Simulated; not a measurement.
W58+, configuration [Ne] 3s2 3p4. Calculated with a radial shooting solver on a logarithmic mesh with Libxc functionals: Dirac Kohn-Sham, LB94 model potential, spin-unpolarised, spherical densities, finite nucleus; open shells fill j = l - 1/2 first; Fermi nuclear charge, rms radius 5.3658 fm.

Radial electron density D(r) = 4 pi r^2 rho(r):

```
   r/bohr * D(r) (the largest magnitude, 121, reaches the edge; | marks zero)
 0.001999 |         *
 0.002481 |            *
 0.003079 |                *
 0.003821 |                     *
 0.004743 |                           *
 0.005886 |                                 *
 0.007306 |                                       *
 0.009067 |                                            *
  0.01125 |                                              *
  0.01397 |                                              *
  0.01733 |                                            *
  0.02151 |                                         *
   0.0267 |                                        *
  0.03314 |                                           *
  0.04113 |                                                 *
  0.05104 |                                                      *
  0.06335 |                                                   *
  0.07862 |                                       *
  0.09758 |                         *
   0.1211 |                  *
   0.1503 |                   *
   0.1865 |                  *
   0.2315 |           *
   0.2873 |   *
   0.3566 |*
   0.4426 *
   0.5493 *
```

D(r) has 3 maxima, at r = 0.0124, 0.0527, 0.160 bohr, and minima at 0.0252, 0.128 bohr, inside which lie 2.08, 10.61 electrons.

The run behind this took 0.05 s of wall time on one thread (processor not recorded).
